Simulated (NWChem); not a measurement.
System: C4H10As, doublet; SMILES CC(C)(C)[AsH]

Here is an NWChem input.

```
start job
memory heap 200 mb stack 900 mb global 1100 mb
geometry units angstroms
  C     -0.783095     1.080409     1.577283
  C     -0.729389    -0.115968     0.631327
  C     -0.511295    -1.393711     1.436834
  C     -2.042664    -0.216491    -0.138985
  As     0.773752     0.124338    -0.693421
  H     -1.601796     0.970321     2.289750
  H     -0.938857     2.005329     1.020542
  H      0.147141     1.169578     2.138368
  H     -0.470034    -2.262221     0.778286
  H     -1.325603    -1.543781     2.147032
  H      0.423015    -1.341628     1.995814
  H     -2.022586    -1.066227    -0.822533
  H     -2.215344     0.688389    -0.722929
  H     -2.883780    -0.347972     0.542342
  H      1.829860     0.180849     0.392988
end
basis spherical
  * library def2-svp
end
dft
  odft
  mult 2
  xc xpbe96 cpbe96
  disp vdw 4
  iterations 150
end
driver
  maxiter 120
end
task dft optimize
```

NWChem printed, in part:

```
             Northwest Computational Chemistry Package (NWChem) 7.3.0
             --------------------------------------------------------

 C1  symmetry detected

                             Geometry "geometry" -> ""
                             -------------------------

 Output coordinates in angstroms (scale by  1.889725989 to convert to a.u.)

  No.       Tag          Charge          X              Y              Z
 ---- ---------------- ---------- -------------- -------------- --------------
    1 C                    6.0000     0.70808246    -1.31487272     1.24540810
    2 C                    6.0000    -0.01077533    -0.80374304     0.00000659
    3 C                    6.0000     0.70431809    -1.31488815    -1.24755334
    4 C                    6.0000    -1.45255543    -1.30318470     0.00220788
    5 As                  33.0000    -0.03163276     1.21410285    -0.00000144
    6 H                    1.0000     0.71317891    -2.40554601     1.26555079
    7 H                    1.0000     0.21181461    -0.96037118     2.14970132
    8 H                    1.0000     1.74160532    -0.96897700     1.26253014
    9 H                    1.0000     0.20532350    -0.96039721    -2.15034796
   10 H                    1.0000     0.70935466    -2.40556161    -1.26769718
   11 H                    1.0000     1.73778462    -0.96899297    -1.26779969
   12 H                    1.0000    -1.98374171    -0.94615745    -0.88100498
   13 H                    1.0000    -1.98107309    -0.94614657     0.88697319
   14 H                    1.0000    -1.48631250    -2.39306094     0.00186738
   15 H                    1.0000     1.48152808     1.30994846    -0.00014090

 Effective nuclear repulsion energy (a.u.)     350.9501412411

                                Z-matrix (autoz)
                                --------

 Units are Angstrom for bonds and degrees for angles

      Type          Name      I     J     K     L     M      Value
      ----------- --------  ----- ----- ----- ----- ----- ----------
    1 Stretch                  1     2                       1.52612
    2 Stretch                  1     6                       1.09087
    3 Stretch                  1     7                       1.09073
    4 Stretch                  1     8                       1.09000
    5 Stretch                  2     3                       1.52612
    6 Stretch                  2     4                       1.52584
    7 Stretch                  2     5                       2.01795
    8 Stretch                  3     9                       1.09073
    9 Stretch                  3    10                       1.09087
   10 Stretch                  3    11                       1.09000
   11 Stretch                  4    12                       1.09073
   12 Stretch                  4    13                       1.09070
   13 Stretch                  4    14                       1.09040
   14 Stretch                  5    15                       1.51619
   15 Bend                     1     2     3               109.52489
   16 Bend                     1     2     4               109.52896
   17 Bend                     1     2     5               109.86320
   18 Bend                     2     1     6               110.61764
   19 Bend                     2     1     7               110.69544
   20 Bend                     2     1     8               110.68109
   21 Bend                     2     3     9               110.69548
   22 Bend                     2     3    10               110.61764
   23 Bend                     2     3    11               110.68105
   24 Bend                     2     4    12               110.60124
   25 Bend                     2     4    13               110.60335
   26 Bend                     2     4    14               110.88043
   27 Bend                     2     5    15                93.03213
   28 Bend                     3     2     4               109.53034
   29 Bend                     3     2     5               109.86187
   30 Bend                     4     2     5               108.51417
   31 Bend                     6     1     7               108.16594
   32 Bend                     6     1     8               108.21341
   33 Bend                     7     1     8               108.37584
   34 Bend                     9     3    10               108.16604
   35 Bend                     9     3    11               108.37580
   36 Bend                    10     3    11               108.21334
   37 Bend                    12     4    13               108.28376
   38 Bend                    12     4    14               108.17028
   39 Bend                    13     4    14               108.20657
   40 Torsion                  1     2     3     9         179.98775
   41 Torsion                  1     2     3    10          60.10580
   42 Torsion                  1     2     3    11         -59.82597
   43 Torsion                  1     2     4    12         179.91115
   44 Torsion                  1     2     4    13          59.95253
   45 Torsion                  1     2     4    14         -60.09162
   46 Torsion                  1     2     5    15          60.19524
   47 Torsion                  3     2     1     6         -60.10586
   48 Torsion                  3     2     1     7        -179.98766
   49 Torsion                  3     2     1     8          59.82601
   50 Torsion                  3     2     4    12         -59.95129
   51 Torsion                  3     2     4    13        -179.90991
   52 Torsion                  3     2     4    14          60.04594
   53 Torsion                  3     2     5    15         -60.35801
   54 Torsion                  4     2     1     6          60.03503
   55 Torsion                  4     2     1     7         -59.84677
   56 Torsion                  4     2     1     8         179.96690
   57 Torsion                  4     2     3     9          59.84771
   58 Torsion                  4     2     3    10         -60.03425
   59 Torsion                  4     2     3    11        -179.96602
   60 Torsion                  4     2     5    15         179.91817
   61 Torsion                  5     2     1     6         179.13740
   62 Torsion                  5     2     1     7          59.25559
   63 Torsion                  5     2     1     8         -60.93073
   64 Torsion                  5     2     3     9         -59.25469
   65 Torsion                  5     2     3    10        -179.13665
   66 Torsion                  5     2     3    11          60.93158
   67 Torsion                  5     2     4    12          59.97953
   68 Torsion                  5     2     4    13         -59.97909
   69 Torsion                  5     2     4    14         179.97676

  pbe96 is a nonlocal functional; adding pw91lda local functional.

                           NWChem Geometry Optimization
                           ----------------------------

 maximum gradient threshold         (gmax) =   0.000450
 rms gradient threshold             (grms) =   0.000300
 maximum cartesian step threshold   (xmax) =   0.001800
 rms cartesian step threshold       (xrms) =   0.001200
 fixed trust radius                (trust) =   0.300000
 source of zmatrix                         =   autoz

          -------------------
          Energy Minimization
          -------------------

 Using diagonal initial Hessian
 Scaling for Hessian diagonals: bonds = 1.00  angles = 0.25  torsions = 0.10

          --------
          Step   0

                                 NWChem DFT Module
                                 -----------------

[...]

      ----------------------
      Optimization converged
      ----------------------

  Step       Energy      Delta E   Gmax     Grms     Xrms     Xmax
  ---- ---------------- -------- -------- -------- -------- --------
@    6   -2393.34591115 -9.0D-07  0.00003  0.00001  0.00054  0.00131
                                     ok       ok       ok       ok

                                Z-matrix (autoz)
                                --------

 Units are Angstrom for bonds and degrees for angles

      Type          Name      I     J     K     L     M      Value     Gradient
      ----------- --------  ----- ----- ----- ----- ----- ---------- ----------
    1 Stretch                  1     2                       1.53540    0.00002
    2 Stretch                  1     6                       1.11386    0.00001
    3 Stretch                  1     7                       1.10932   -0.00000
    4 Stretch                  1     8                       1.10885    0.00000
    5 Stretch                  2     3                       1.53541    0.00002
    6 Stretch                  2     4                       1.53640    0.00003
    7 Stretch                  2     5                       2.02949    0.00001
    8 Stretch                  3     9                       1.10932   -0.00000
    9 Stretch                  3    10                       1.11386    0.00001
   10 Stretch                  3    11                       1.10885    0.00000
   11 Stretch                  4    12                       1.10953   -0.00000
   12 Stretch                  4    13                       1.10953   -0.00000
   13 Stretch                  4    14                       1.11224    0.00001
   14 Stretch                  5    15                       1.54855   -0.00003
   15 Bend                     1     2     3               110.58798    0.00000
   16 Bend                     1     2     4               110.43746    0.00000
   17 Bend                     1     2     5               109.10729    0.00000
   18 Bend                     2     1     6               109.92345   -0.00001
   19 Bend                     2     1     7               111.92211    0.00000
   20 Bend                     2     1     8               111.81314    0.00001
   21 Bend                     2     3     9               111.92200    0.00000
   22 Bend                     2     3    10               109.92326   -0.00001
   23 Bend                     2     3    11               111.81338    0.00001
   24 Bend                     2     4    12               111.79382    0.00000
   25 Bend                     2     4    13               111.79349    0.00000
   26 Bend                     2     4    14               110.17203   -0.00001
   27 Bend                     2     5    15                93.28738   -0.00000
   28 Bend                     3     2     4               110.43686    0.00000
   29 Bend                     3     2     5               109.10169    0.00000
   30 Bend                     4     2     5               107.08490   -0.00001
   31 Bend                     6     1     7               107.41789    0.00000
   32 Bend                     6     1     8               107.57148   -0.00000
   33 Bend                     7     1     8               107.99500    0.00000
   34 Bend                     9     3    10               107.41802    0.00000
   35 Bend                     9     3    11               107.99542    0.00000
   36 Bend                    10     3    11               107.57098   -0.00000
   37 Bend                    12     4    13               107.87710    0.00000
   38 Bend                    12     4    14               107.50337   -0.00000
   39 Bend                    13     4    14               107.50334   -0.00000
   40 Torsion                  1     2     3     9        -179.22130   -0.00003
   41 Torsion                  1     2     3    10          61.49849   -0.00002
   42 Torsion                  1     2     3    11         -57.90385   -0.00002
   43 Torsion                  1     2     4    12         179.20610    0.00000
   44 Torsion                  1     2     4    13          58.14657   -0.00001
   45 Torsion                  1     2     4    14         -61.32354   -0.00000
   46 Torsion                  1     2     5    15          60.43106    0.00000
   47 Torsion                  3     2     1     6         -61.50220    0.00002
   48 Torsion                  3     2     1     7         179.21756    0.00003
   49 Torsion                  3     2     1     8          57.90075    0.00002
   50 Torsion                  3     2     4    12         -58.15581    0.00001
   51 Torsion                  3     2     4    13        -179.21534   -0.00000
   52 Torsion                  3     2     4    14          61.31454    0.00000
   53 Torsion                  3     2     5    15         -60.48649   -0.00000
   54 Torsion                  4     2     1     6          61.04745    0.00003
   55 Torsion                  4     2     1     7         -58.23279    0.00003
   56 Torsion                  4     2     1     8        -179.54960    0.00002
   57 Torsion                  4     2     3     9          58.22869   -0.00003
   58 Torsion                  4     2     3    10         -61.05152   -0.00003
   59 Torsion                  4     2     3    11         179.54614   -0.00002
   60 Torsion                  4     2     5    15         179.97418   -0.00000
   61 Torsion                  5     2     1     6         178.49233    0.00002
   62 Torsion                  5     2     1     7          59.21209    0.00002
   63 Torsion                  5     2     1     8         -62.10472    0.00002
   64 Torsion                  5     2     3     9         -59.21248   -0.00002
   65 Torsion                  5     2     3    10        -178.49269   -0.00002
   66 Torsion                  5     2     3    11          62.10497   -0.00002
   67 Torsion                  5     2     4    12          60.52162    0.00000
   68 Torsion                  5     2     4    13         -60.53791   -0.00000
   69 Torsion                  5     2     4    14         179.99197   -0.00000

                         Geometry "geometry" -> "geometry"
                         ---------------------------------

 Output coordinates in angstroms (scale by  1.889725989 to convert to a.u.)

  No.       Tag          Charge          X              Y              Z
 ---- ---------------- ---------- -------------- -------------- --------------
    1 C                    6.0000     0.71661351    -1.30759872     1.26123235
    2 C                    6.0000    -0.00951591    -0.81795252     0.00010645
    3 C                    6.0000     0.71294512    -1.30735228    -1.26322932
    4 C                    6.0000    -1.46972369    -1.29578237     0.00217416
    5 As                  33.0000    -0.04617305     1.21120954     0.00024591
    6 H                    1.0000     0.72067751    -2.42111159     1.28867091
    7 H                    1.0000     0.22033189    -0.95440003     2.18834591
    8 H                    1.0000     1.77194351    -0.96825294     1.28698579
    9 H                    1.0000     0.21392903    -0.95402537    -2.18882474
   10 H                    1.0000     0.71698599    -2.42086087    -1.29086202
   11 H                    1.0000     1.76818239    -0.96795642    -1.29201679
   12 H                    1.0000    -2.02018149    -0.94202817    -0.89388206
   13 H                    1.0000    -2.01753126    -0.94234497     0.89997685
   14 H                    1.0000    -1.50955300    -2.40731088     0.00203715
   15 H                    1.0000     1.49796887     1.32791937    -0.00126065

 Effective nuclear repulsion energy (a.u.)     348.4605116139

                Final and change from initial internal coordinates
                --------------------------------------------------

                                Z-matrix (autoz)
                                --------

 Units are Angstrom for bonds and degrees for angles

[...]
```

Level: PBE-D3(BJ)/def2-SVP, spin-unrestricted. No frequency run checked for a minimum.
